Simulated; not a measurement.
Species: Am19+. Configuration: [Xe] 4f14 5d8.

Method: non-relativistic Kohn-Sham, PBE, spin-polarised, spherical densities, point nucleus; open shells are filled with parallel spins first (spin-orbit coupling, left out, can overturn this in heavy ions); relativity is left out, which matters for an element this heavy; computed with a radial shooting solver on a logarithmic mesh with Libxc functionals.

Energy parts (eV):
part                       energy
total                  -750648.76
kinetic                 750521.91
electron-nucleus      -1750423.36
Hartree                 261318.72
exchange-correlation    -12066.03

Orbitals (lengths in bohr, moments of r in powers of bohr; <r^-3> diverges for s and p1/2):
orbital,occ.,eigenvalue (eV),<r^2>,<r^-3>,<r>
1s up,1,-107780.2,0.0003383,-,0.01591
1s down,1,-107780.2,0.0003383,-,0.01591
2s up,1,-19142.12,0.005182,-,0.06652
2s down,1,-19141.49,0.005182,-,0.06652
2p up,3,-18553.01,0.003801,31100,0.05607
2p down,3,-18552.52,0.003801,31110,0.05607
3s up,1,-5166.887,0.03105,-,0.1652
3s down,1,-5166.607,0.03105,-,0.1652
3p up,3,-4877.050,0.02828,7096,0.1565
3p down,3,-4876.780,0.02827,7096,0.1565
3d up,5,-4335.827,0.02132,1296,0.1354
3d down,5,-4335.410,0.02132,1296,0.1354
4s up,1,-1609.483,0.1374,-,0.3497
4s down,1,-1609.082,0.1373,-,0.3496
4p up,3,-1474.079,0.1373,1872,0.3483
4p down,3,-1473.637,0.1372,1871,0.3483
4d up,5,-1221.381,0.1348,315.8,0.3429
4d down,5,-1220.834,0.1347,315.8,0.3428
4f up,7,-870.5715,0.1234,83.14,0.3261
4f down,7,-870.0044,0.1233,83.18,0.3260
5s up,1,-632.8736,0.5336,-,0.6927
5s down,1,-630.3019,0.5334,-,0.6925
5p up,3,-577.1458,0.5666,508.0,0.7127
5p down,3,-574.5626,0.5667,508.7,0.7127
5d up,5,-477.2767,0.6459,77.70,0.7585
5d down,3,-474.7165,0.6468,77.71,0.7589

The highest occupied level is 5d down at -474.72 eV. The electron density at the nucleus is 6.195e+05 e/bohr^3. Summed over all electrons, <r^2> = 14.29 bohr^2, which gives a Langevin (diamagnetic) susceptibility term of -11.3 x 10^-6 cm^3/mol. The density falls to 0.001 e/bohr^3 at r = 1.80 bohr. Spin moment in Bohr magnetons: 2. For comparison, the ionisation energy in NIST's Atomic Spectra Database is 481 eV (theoretical). In exact Kohn-Sham theory the highest level is minus the ionisation energy; the functional's error, spin-orbit coupling or QED terms that a run lacks, the filling of open shells and the uncertainty of a tabulated value can all part the two. The spin density at the nucleus is -1.997 e/bohr^3 (1s -0.135, 2s -0.545, 3s -0.605, 4s 0.302, 5s -1.013).

Timing: the calculation behind this needed 0.22 s (wall time) on one thread (processor not recorded).
